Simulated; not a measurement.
Ru4+, 40 electrons, occupied as [Ar] 3d10 4s2 4p5.75 4d4 5s0.25 (fractional occupations, a model configuration). Method: Dirac Kohn-Sham, LDA (Slater exchange, Perdew-Wang correlation), spin-unpolarised, spherical densities, finite nucleus; open shells fill j = l - 1/2 first; Fermi nuclear charge, rms radius 4.4809 fm; computed with a radial shooting solver on a logarithmic mesh with Libxc functionals.

Unscreened Slater integrals over Kohn-Sham orbitals (eV). Large and small components are both included. Empty in this configuration: 4d5/2.

| integral | value |
|---|---|
| F0(5s1/2,5s1/2) | 10.457 |
| F0(5s1/2,4d3/2) | 12.394 |
| G2(5s1/2,4d3/2) | 2.1758 |
| F0(5s1/2,4p3/2) | 12.840 |
| G1(5s1/2,4p3/2) | 1.1211 |
| F0(5s1/2,4p1/2) | 12.887 |
| G1(5s1/2,4p1/2) | 1.0825 |
| F0(5s1/2,4d5/2) | 12.375 |
| G2(5s1/2,4d5/2) | 2.2174 |
| F0(4d3/2,4d3/2) | 18.133 |
| F2(4d3/2,4d3/2) | 9.2202 |
| F0(4d3/2,4p3/2) | 19.871 |
| F2(4d3/2,4p3/2) | 9.9934 |
| G1(4d3/2,4p3/2) | 12.624 |
| G3(4d3/2,4p3/2) | 7.7660 |
| F0(4d3/2,4p1/2) | 20.059 |
| G1(4d3/2,4p1/2) | 12.556 |
| F0(4d3/2,4d5/2) | 18.062 |
| F2(4d3/2,4d5/2) | 9.1860 |
| G2(4d3/2,4d5/2) | 9.1820 |
| G4(4d3/2,4d5/2) | 6.0646 |
| F0(4p3/2,4p3/2) | 22.255 |
| F2(4p3/2,4p3/2) | 11.710 |
| F0(4p3/2,4p1/2) | 22.528 |
| G2(4p3/2,4p1/2) | 11.825 |
| F0(4p3/2,4d5/2) | 19.777 |
| F2(4p3/2,4d5/2) | 9.9243 |
| G1(4p3/2,4d5/2) | 12.515 |
| G3(4p3/2,4d5/2) | 7.6965 |
| F0(4p1/2,4p1/2) | 22.815 |
| F0(4p1/2,4d5/2) | 19.961 |
| G3(4p1/2,4d5/2) | 7.6351 |
| F0(4d5/2,4d5/2) | 17.993 |
| F2(4d5/2,4d5/2) | 9.1532 |
| F4(4d5/2,4d5/2) | 6.0456 |

The calculation behind this needed 0.23 s on one thread (processor not recorded).
